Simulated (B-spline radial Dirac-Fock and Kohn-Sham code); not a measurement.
## Two-hole binding energies of Cf³⁺

System: californium as Cf³⁺ in the configuration [Rn] 5f9, inside a Watson sphere of charge -3 and radius 2.2 Å (a model of the Madelung potential; inside it an electron's potential energy is raised by 19.6 eV).

The run's input, task.json:

```json
{"items": [{
  "Z": 98,
  "q": 3,
  "cfg": [[1, 0, 2], [2, 0, 2], [2, 1, 6], [3, 0, 2], [3, 1, 6], [3, 2, 10], [4, 0, 2], [4, 1, 6], [4, 2, 10], [4, 3, 14], [5, 0, 2], [5, 1, 6], [5, 2, 10], [5, 3, 9], [6, 0, 2], [6, 1, 6]],
  "A": 251,
  "rrms": 5.8435,
  "watson": [-3, 2.2],
  "do": ["binding", "quiet", "double"]
}]}
```

Launch: `python xray_run.py task.json out`

Level of theory: Dirac-Fock ΔSCF + Breit + QED; a B-spline atomic structure program. U is the two-hole binding energy less the two single-hole energies, the effective repulsion of the holes after relaxation. Each two-hole energy is an average over J within one jj subconfiguration.

```
          holes  E(a) (eV)  E(b) (eV)  E(ab) (eV)  U (eV)
           1s⁻²   134952.1   134952.1    272197.8  2293.5
   1s⁻¹ 3p3/2⁻¹   134952.1     5143.5    140256.7   161.1
   1s⁻¹ 3d3/2⁻¹   134952.1     4503.4    139612.0   156.4
           2s⁻²    26036.7    26036.7           ?       ?
   2s⁻¹ 2p3/2⁻¹    26036.7    19922.8     46260.5   301.1
   2s⁻¹ 3p1/2⁻¹    26036.7     6371.7     32565.2   156.8
   2s⁻¹ 3d5/2⁻¹    26036.7     4266.6     30445.0   141.8
   2p3/2⁻¹ 3s⁻¹    19922.8     6785.8     26849.4   140.9
2p3/2⁻¹ 3d5/2⁻¹    19922.8     4266.6     24328.6   139.2
4f5/2⁻¹ 4f7/2⁻¹      555.5      539.6      1138.1    43.0
        5p1/2⁻²      359.4      359.4       743.9    25.1
5p1/2⁻¹ 5p3/2⁻¹      359.4      276.2       657.7    22.1
        5d3/2⁻²      157.6      157.6       335.7    20.6
5d3/2⁻¹ 5d5/2⁻¹      157.6      145.0       323.3    20.7
```

**Question.** Give the missing two-hole energy and U.

**Answer.** E(ab) = 52433.4 eV and U = 360.1 eV.

Values without a named source are computed, but for edge energies of neutral atoms, which are taken from tables.
